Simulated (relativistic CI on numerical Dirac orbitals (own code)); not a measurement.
## What each ingredient does to the levels of Ds53+

Base calculation: Dirac-Coulomb-Breit CI, KLI orbitals optimised for each configuration, a model potential for QED, unscaled Slater integrals.

Configurations in the expansion (outside the closed core [Ar] 3d10): 4s2 4p6 4d10 4f11, 4s2 4p6 4d9 4f12, 4s2 4p6 4d10 4f10 5s, 4s2 4p6 4d8 4f13, 4s2 4p6 4d10 4f9 5s2, 4s2 4p5 4d10 4f12, 4s2 4p6 4d10 4f10 5p, 4s2 4p6 4d10 4f9 5s 5p, 4s2 4p6 4d9 4f11 5s, 4s2 4p6 4d10 4f10 5d, 4s2 4p4 4d10 4f13, 4s2 4p6 4d9 4f10 5s2, 4s 4p6 4d10 4f12, 4s2 4p6 4d10 4f9 5p2, 4s2 4p5 4d9 4f13, 4s2 4p6 4d10 4f10 6s, 4p6 4d10 4f13, 4s 4p6 4d9 4f13, 4s 4p5 4d10 4f13, 4s 4p6 4d10 4f11 5s, 4p6 4d10 4f12 5s, 4p6 4d10 4f12 5p, 4p6 4d10 4f11 5s2. Levels of other configurations are missing.

Variants: (1) only the first 3 configurations. Shifts of the energy above 4s2 4p6 4d10 4f11 4I°_15/2, in cm⁻¹, for the lowest level and the first level of each name with at least 55 % of one term (blank where a level changes its place among those of its configuration and J or its character, or is not in the variant):

```tsv
Level	Base	Δ(1)
4s2 4p6 4d10 4f11 4I°_15/2	0	0
4s2 4p6 4d10 4f11 2D°_5/2	138078	+6599
4s2 4p6 4d10 4f11 4I°_13/2	268558	-157
4s2 4p6 4d10 4f11 4F°_7/2	329792	+2888
4s2 4p6 4d10 4f11 4G°_9/2	359936	+3025
4s2 4p6 4d10 4f11 2P°_1/2	380968	+7068
4s2 4p6 4d10 4f11 2I°_13/2	387770	+1853
4s2 4p6 4d10 4f11 2L°_17/2	403862	-942
4s2 4p6 4d10 4f11 4D°_7/2	413205	+4584
4s2 4p6 4d10 4f11 2G°_7/2	507485	+5174
4s2 4p6 4d10 4f11 4I°_11/2	562042	+689
4s2 4p6 4d10 4f11 2K°_13/2	637523	+901
4s2 4p6 4d10 4f11 2L°_15/2	671508	-653
4s2 4p6 4d10 4f11 4D°_1/2	689624	+5486
```

At this charge energies of transitions that change n are usually good to better than 1 %, and those within a shell (Δn = 0) to a few per cent.

Ionisation energy from the two ground configurations alone: base 3098.36 eV.

LS names give the leading component of a level, which can be under half, so a name can repeat, a term be missing and a line seem to break the LS rules.

Run times: of two timed runs behind this, the shorter took 0.56 s of wall time and the longer 23 s, on one thread (processor not recorded).
